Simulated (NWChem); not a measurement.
System: C₃H₅BO₂; SMILES O1B(C)OC=C1

NWChem input:

```
start job
memory heap 200 mb stack 900 mb global 1100 mb
geometry units angstroms noautosym nocenter noautoz
  C      0.002896     2.211664     0.003269
  B      0.003442     0.653926     0.013480
  O     -1.123966    -0.147856     0.009109
  C     -0.670302    -1.436555    -0.003555
  C      0.670430    -1.438878    -0.003961
  O      1.127969    -0.151123     0.008450
  H     -0.782678     2.615682     0.659050
  H      0.974671     2.619758     0.314207
  H     -0.206596     2.584663    -1.013187
  H     -1.397230    -2.245249    -0.008974
  H      1.394975    -2.249661    -0.009809
end
basis spherical
  * library 6-31g*
end
dft
  xc hfexch
  iterations 150
  mulliken
end
task dft energy
esp
  recalculate
  probe 0.07
  range 0.3
  factor 1.0
  spacing 0.02
end
task esp
```

NWChem printed, in part:

```
             Northwest Computational Chemistry Package (NWChem) 7.3.0
             --------------------------------------------------------

                             Geometry "geometry" -> ""
                             -------------------------

 Output coordinates in angstroms (scale by  1.889725989 to convert to a.u.)

  No.       Tag          Charge          X              Y              Z
 ---- ---------------- ---------- -------------- -------------- --------------
    1 C                    6.0000     0.00289600     2.21166400     0.00326900
    2 B                    5.0000     0.00344200     0.65392600     0.01348000
    3 O                    8.0000    -1.12396600    -0.14785600     0.00910900
    4 C                    6.0000    -0.67030200    -1.43655500    -0.00355500
    5 C                    6.0000     0.67043000    -1.43887800    -0.00396100
    6 O                    8.0000     1.12796900    -0.15112300     0.00845000
    7 H                    1.0000    -0.78267800     2.61568200     0.65905000
    8 H                    1.0000     0.97467100     2.61975800     0.31420700
    9 H                    1.0000    -0.20659600     2.58466300    -1.01318700
   10 H                    1.0000    -1.39723000    -2.24524900    -0.00897400
   11 H                    1.0000     1.39497500    -2.24966100    -0.00980900

 Effective nuclear repulsion energy (a.u.)     219.2463366565

  xc_inp: hfexch multiplicative factor not found.

                                 NWChem DFT Module
                                 -----------------

 Summary of "ao basis" -> "ao basis" (spherical)
 ------------------------------------------------------------------------------
       Tag                 Description            Shells   Functions and Types
 ---------------- ------------------------------  ------  ---------------------
 C                           6-31g*                  6       14   3s2p1d
 B                           6-31g*                  6       14   3s2p1d
 O                           6-31g*                  6       14   3s2p1d
 H                           6-31g*                  2        2   2s

            General Information
            -------------------
          SCF calculation type: DFT
          Wavefunction type:  closed shell.
          No. of atoms     :    11
          No. of electrons :    44
           Alpha electrons :    22
            Beta electrons :    22
          Charge           :     0
          Spin multiplicity:     1
          Use of symmetry is: off; symmetry adaption is: off
          Maximum number of iterations: 150
          AO basis - number of functions:    94
                     number of shells:    46
          Convergence on energy requested:  1.00D-06
          Convergence on density requested:  1.00D-05
          Convergence on gradient requested:  5.00D-04

              XC Information
              --------------
                     Hartree-Fock (Exact) Exchange  1.000

      Superposition of Atomic Density Guess
      -------------------------------------

 Sum of atomic energies:        -289.50671810

      Non-variational initial energy
      ------------------------------

 Total energy =    -293.003169
 1-e energy   =    -827.958481
 2-e energy   =     315.708976
 HOMO         =      -0.224459
 LUMO         =       0.087177

     ---------------------------------------------
      Total Density - Mulliken Population Analysis
     ---------------------------------------------

    Atom       Charge   Shell Charges
 -----------   ------   -------------------------------------------------------
    1 C    6     6.93   2.00  0.72  2.12  0.69  1.38  0.02
    2 B    5     4.09   2.00  0.55  1.05  0.26  0.11  0.12
    3 O    8     8.67   2.00  0.93  3.04  0.89  1.79  0.02
    4 C    6     5.92   2.00  0.71  1.80  0.50  0.85  0.06
    5 C    6     5.92   2.00  0.71  1.80  0.50  0.85  0.06
    6 O    8     8.67   2.00  0.93  3.04  0.89  1.79  0.02
    7 H    1     0.75   0.45  0.29
    8 H    1     0.75   0.45  0.30
    9 H    1     0.74   0.45  0.29
   10 H    1     0.78   0.46  0.32
   11 H    1     0.78   0.46  0.32

   convergence    iter        energy       DeltaE   RMS-Dens  Diis-err
 ---------------- ----- ----------------- --------- --------- ---------
 d= 0,ls=0.0,diis     1   -290.9194558346 -5.10D+02  5.66D-03  6.04D-01
 d= 0,ls=0.0,diis     2   -290.9895902506 -7.01D-02  2.27D-03  1.20D-01
 d= 0,ls=0.0,diis     3   -291.0013735191 -1.18D-02  8.57D-04  1.12D-02
 d= 0,ls=0.0,diis     4   -291.0028148034 -1.44D-03  1.87D-04  1.80D-04
 d= 0,ls=0.0,diis     5   -291.0028506748 -3.59D-05  4.97D-05  1.39D-05
  Resetting Diis
 d= 0,ls=0.0,diis     6   -291.0028535506 -2.88D-06  1.27D-05  7.15D-07
 d= 0,ls=0.0,diis     7   -291.0028537369 -1.86D-07  2.14D-06  5.10D-08

         Total DFT energy =     -291.002853736950
      One electron energy =     -831.579147713726
           Coulomb energy =      359.157830504445
    Exchange-Corr. energy =      -37.827873184195
 Nuclear repulsion energy =      219.246336656526

 Numeric. integr. density =        0.000000000000

                       DFT Final Molecular Orbital Analysis
                       ------------------------------------

 Vector   20  Occ=2.000000D+00  E=-5.273930D-01
              MO Center= -1.3D-02, -2.1D-01,  7.4D-03, r^2= 1.9D+00
   Bfn.  Coefficient  Atom+Function         Bfn.  Coefficient  Atom+Function
  ----- ------------  ---------------      ----- ------------  ---------------
    33      0.435150   3 O  pz               75     -0.429956   6 O  pz
    37      0.334977   3 O  pz               79     -0.331724   6 O  pz
    47      0.100205   4 C  pz               61     -0.094745   5 C  pz
    51      0.066334   4 C  pz               65     -0.063089   5 C  pz
    27      0.034243   2 B  d  1              3      0.031194   1 C  px

 Vector   21  Occ=2.000000D+00  E=-5.071379D-01
              MO Center=  8.9D-04,  1.6D+00,  4.4D-04, r^2= 2.0D+00
   Bfn.  Coefficient  Atom+Function         Bfn.  Coefficient  Atom+Function
  ----- ------------  ---------------      ----- ------------  ---------------
     4      0.424178   1 C  py               18     -0.318510   2 B  py
     8      0.246790   1 C  py               16     -0.145764   2 B  s
    74      0.139247   6 O  py               32      0.136691   3 O  py
    20     -0.100842   2 B  s                36      0.095420   3 O  py
    78      0.095443   6 O  py               89      0.094811   9 H  s

 Vector   22  Occ=2.000000D+00  E=-3.339867D-01
              MO Center= -1.2D-03, -1.1D+00, -3.7D-03, r^2= 2.1D+00
   Bfn.  Coefficient  Atom+Function         Bfn.  Coefficient  Atom+Function
  ----- ------------  ---------------      ----- ------------  ---------------
    47      0.357291   4 C  pz               61      0.357826   5 C  pz
    51      0.295380   4 C  pz               65      0.295964   5 C  pz
    33     -0.210925   3 O  pz               75     -0.210075   6 O  pz
    37     -0.202017   3 O  pz               79     -0.201405   6 O  pz
    19     -0.137134   2 B  pz               23     -0.107305   2 B  pz

 Vector   23  Occ=0.000000D+00  E= 1.989199D-01
              MO Center= -3.8D-02, -1.3D+00, -2.0D-03, r^2= 2.4D+00
   Bfn.  Coefficient  Atom+Function         Bfn.  Coefficient  Atom+Function
  ----- ------------  ---------------      ----- ------------  ---------------
    51      0.745055   4 C  pz               65     -0.730236   5 C  pz
    47      0.375077   4 C  pz               61     -0.368171   5 C  pz
    37     -0.287000   3 O  pz               33     -0.187269   3 O  pz
    79      0.181471   6 O  pz               86     -0.152316   7 H  s
    90      0.128872   9 H  s                23      0.120354   2 B  pz

 Vector   24  Occ=0.000000D+00  E= 2.051548D-01
              MO Center=  2.0D-02,  8.2D-01,  2.5D-02, r^2= 2.9D+00
   Bfn.  Coefficient  Atom+Function         Bfn.  Coefficient  Atom+Function
  ----- ------------  ---------------      ----- ------------  ---------------
    23      0.746437   2 B  pz               90      0.583422   9 H  s
    19      0.391353   2 B  pz               86     -0.357567   7 H  s
    79     -0.354871   6 O  pz               37     -0.267244   3 O  pz
     9      0.255919   1 C  pz               75     -0.242081   6 O  pz
    88     -0.191206   8 H  s                33     -0.179478   3 O  pz

 Vector   25  Occ=0.000000D+00  E= 2.493041D-01
              MO Center= -6.4D-02,  1.9D+00, -1.2D-01, r^2= 5.0D+00
   Bfn.  Coefficient  Atom+Function         Bfn.  Coefficient  Atom+Function
  ----- ------------  ---------------      ----- ------------  ---------------
     6      2.470433   1 C  s                20     -1.178117   2 B  s
    90     -1.075974   9 H  s                86     -0.976218   7 H  s
    88     -0.847821   8 H  s                34      0.536004   3 O  s
    76      0.532573   6 O  s                62     -0.267948   5 C  s
    48     -0.259065   4 C  s                 8      0.186138   1 C  py

     ---------------------------------------------
      Total Density - Mulliken Population Analysis
     ---------------------------------------------

    Atom       Charge   Shell Charges
 -----------   ------   -------------------------------------------------------
    1 C    6     6.76   2.00  0.63  2.08  0.74  1.28  0.04
    2 B    5     4.13   2.00  0.52  1.31  0.11  0.05  0.15
    3 O    8     8.61   2.00  0.89  2.91  0.95  1.84  0.03
    4 C    6     5.94   2.00  0.67  1.94  0.44  0.83  0.08
    5 C    6     5.94   2.00  0.67  1.94  0.44  0.83  0.08
    6 O    8     8.61   2.00  0.89  2.91  0.95  1.84  0.03
    7 H    1     0.82   0.51  0.30
    8 H    1     0.82   0.51  0.30
    9 H    1     0.82   0.51  0.31
   10 H    1     0.77   0.52  0.25
   11 H    1     0.77   0.52  0.25

     -------------------------------------------
      Total Density - Lowdin Population Analysis
     -------------------------------------------

    Atom       Charge   Shell Charges
 -----------   ------   -------------------------------------------------------
    1 C    6     6.44   1.99  0.53  1.89  0.44  1.53  0.06
    2 B    5     4.94   1.98  0.41  1.23  0.29  0.69  0.34
    3 O    8     8.14   1.99  0.81  2.77  0.61  1.90  0.06
    4 C    6     6.04   1.99  0.52  1.78  0.40  1.20  0.16
    5 C    6     6.04   1.99  0.52  1.78  0.40  1.20  0.16
    6 O    8     8.14   1.99  0.81  2.77  0.61  1.90  0.06
    7 H    1     0.85   0.49  0.36
    8 H    1     0.85   0.49  0.36
    9 H    1     0.85   0.48  0.36
   10 H    1     0.85   0.49  0.36
   11 H    1     0.85   0.49  0.36

     Multipole analysis of the density
     ---------------------------------

     L   x y z        total         alpha         beta         nuclear
     -   - - -        -----         -----         ----         -------
     0   0 0 0     -0.000000    -22.000000    -22.000000     44.000000

     1   1 0 0     -0.008260     -0.051864     -0.051864      0.095469
     1   0 1 0     -0.432568     -0.424510     -0.424510      0.416452
     1   0 0 1     -0.016347     -0.125031     -0.125031      0.233716

     2   2 0 0    -27.555101    -69.452520    -69.452520    111.349938
     2   1 1 0     -0.028916      0.028192      0.028192     -0.085300
     2   1 0 1      0.000011      0.015007      0.015007     -0.030003
     2   0 2 0    -21.551202   -166.360310   -166.360310    311.169418
     2   0 1 1     -0.017863     -0.190667     -0.190667      0.363471
     2   0 0 2    -26.095462    -15.837045    -15.837045      5.578628

                     NWChem Electrostatic Potential Fit Module
                     -----------------------------------------

 Atom parameters

 Number of atoms is                                   11
 Number of basis functions is                         94

 Grid parameters

 Maximum number of grid points is                  41814
 Number of grid points is                          41813
 Grid range                                     0.300000 nm
 Grid spacing                                   0.020000 nm
 Probe radius                                   0.070000 nm
 Atom radius factor                             1.000000

 Atomic radii

    1    0.100000
    5    0.158000
    6    0.147000
    8    0.136000
 FASTESP  F
  using M.O. file = ./job.movecs

    Atom              Coordinates                           Charge

                                                  ESP

    1 C     0.000290    0.221166    0.000327   -0.530639
    2 B     0.000344    0.065393    0.001348    0.846679
    3 O    -0.112397   -0.014786    0.000911   -0.436021
    4 C    -0.067030   -0.143656   -0.000356   -0.042496
    5 C     0.067043   -0.143888   -0.000396   -0.048306
    6 O     0.112797   -0.015112    0.000845   -0.432578
    7 H    -0.078268    0.261568    0.065905    0.106958
    8 H     0.097467    0.261976    0.031421    0.103606
    9 H    -0.020660    0.258466   -0.101319    0.112562
   10 H    -0.139723   -0.224525   -0.000897    0.159519
   11 H     0.139498   -0.224966   -0.000981    0.160716
                                            ------------
                                                0.000000

 Dipole moment                                  0.448740

 Quadrupole moment Qxx                         -8.910377
                   Qyy                         12.234115
                   Qzz                         -3.323738

 RMS deviation kJ/mol                           0.071478

 RRMS %                                        42.826898
```

Level: Hartree-Fock/6-31G* (spherical d). Geometry: optimised at PBE0/def2-SVP.
